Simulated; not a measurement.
# MP2, SCS-MP2 and SOS-MP2 from spin components

System: C₃H₇, charge -1, singlet, at a GFN2-xTB geometry (a gas-phase anion, which may not be bound at this level). Level: the program with MP2/6-311G**. Sums are taken with unrounded values, so a last digit can differ.

Input for the program:
Input:
```yaml
crystal:
  periodic: [false, false, false]
  atoms:
    - {symbol: C, position_ang: [0.00186015, 0.10449024, 0.56640373]}
    - {symbol: C, position_ang: [-0.00172720, 1.41771511, -0.19203030]}
    - {symbol: C, position_ang: [0.00006446, -1.22825686, -0.25191409]}
    - {symbol: H, position_ang: [-0.88084995, 0.06118922, 1.22991746]}
    - {symbol: H, position_ang: [0.88915671, 0.06252487, 1.22385812]}
    - {symbol: H, position_ang: [0.00293214, -2.12288703, 0.38856881]}
    - {symbol: H, position_ang: [0.88547984, 1.38891864, -0.89834554]}
    - {symbol: H, position_ang: [-0.89370483, 1.38757606, -0.89225478]}
    - {symbol: H, position_ang: [-0.88482823, -1.27117245, -0.89022816]}
    - {symbol: H, position_ang: [0.88062988, -1.26984023, -0.89627193]}
basis:
  gaussian:
    orbitals: 6-311G__.json
total_charge: -1
magnetization: {spin_polarized: false}
correlation: {method: mp2}
```
The basis file holds 6-311G** in the JSON format of the Basis Set Exchange.

It gave an SCF energy of -117.586797 Eh, a same-spin correlation energy of -0.107636 Eh and an opposite-spin one of -0.372363 Eh.

### Question
Work out the MP2, SCS-MP2 (6/5 and 1/3) and SOS-MP2 (1.3 and 0) correlation and total energies.

### Answer
MP2: -0.372363 + (-0.107636) = -0.479999 Eh, total -118.066796 Eh, as the program printed. SCS-MP2: 1.2 × (-0.372363) + (-0.107636)/3 = -0.482715 Eh, total -118.069512 Eh. SOS-MP2: 1.3 × (-0.372363) = -0.484072 Eh, total -118.070870 Eh. Opposite spins carry 78 % of the MP2 correlation; same-spin pairs are already kept apart by exchange.
